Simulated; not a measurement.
The first iterations of a band of Cl3FTi + H4Si (10 atoms, charge 0, multiplicity 1).

Level of theory: RKS PBE-D4/def2-SVP.

```
movable images  : 5
climbing image  : yes
spring          : 5.0 eV/Å²
optimiser       : quadratic models (default)
start path      : through a guess of the saddle point
force threshold : 0.05 eV/Å
iteration limit : 60
end points      : relaxed
```

Image 0:

```xyz
10
Properties=species:S:1:pos:R:3
Ti 0.605 -0.055 -0.184
F 0.938 0.144 1.506
Cl 2.485 0.043 -1.276
Cl -0.709 1.545 -0.879
Cl -0.329 -1.994 -0.527
Si -3.221 0.065 1.430
H -3.304 -0.520 0.049
H -4.127 -0.702 2.354
H -3.637 1.508 1.401
H -1.809 -0.034 1.939
```

Image 6:

```xyz
10
Properties=species:S:1:pos:R:3
Ti -0.273 -0.096 -0.239
F -0.191 -0.870 1.863
Cl 1.388 1.210 0.337
Cl -1.158 0.892 -1.985
Cl 0.017 -2.169 -0.876
Si -2.590 0.387 0.865
H -3.781 -0.320 0.274
H -2.491 -0.203 2.302
H -2.929 1.836 1.102
H -1.100 -0.668 2.169
```

| iteration | highest image above the first end (eV) | largest band force component (eV/Å) |
| --- | --- | --- |
| 1 | 4.005 | 3.082 |
| 2 | 3.001 | 1.498 |
| 3 | 2.537 | 2.195 |
| 4 | 2.319 | 0.614 |
| 5 | 2.057 | 1.045 |
| 6 | 2.033 | 1.229 |

**Question.** Does the band converge within its limit, and where does its top end?

**Answer.** The run converged. It ended after 20 iterations with the highest image 2.139 eV above the first end. Neighbouring images differ by up to 1.2 eV, so the band resolves the path poorly. A vibrational analysis at the climbing image gives one clearly imaginary mode, 478i cm⁻¹, and a faint second one (31i cm⁻¹) that may be numerical noise or a soft torsion: probably a first-order saddle point. The orbitals stay closed-shell, which can raise the energy where a bond breaks towards radicals; this wasn't checked here.

Run time: 4.1 min on 4 threads of Arm Neoverse V1 (shared host), peak memory 0.25 GiB.
